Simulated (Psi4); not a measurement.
Input for Psi4:
```
memory 2 GB

molecule {
1 1
C     0.73149949   -0.11379721   -0.00501534
C    -0.63067040    0.14198877   -0.00022929
H     1.47429024    0.67438726   -0.10389260
H     1.12056285   -1.12450943    0.09092181
H    -1.11179911   -0.36768008    0.86634101
H    -0.93972155    1.18105279   -0.10094890
H    -1.14830696   -0.53239995   -0.72095357
}

set {
  basis 6-31g**
}

energy('blyp')
print_variables()
```

**Question.** What does this run give for the number of basis functions, nuclear repulsion energy, total energy?

**Answer.** 
| Property | Result |
|---|---|
| number of basis functions | 55 |
| nuclear repulsion energy | 38.0840 Eh |
| total energy | -78.8117 Eh |
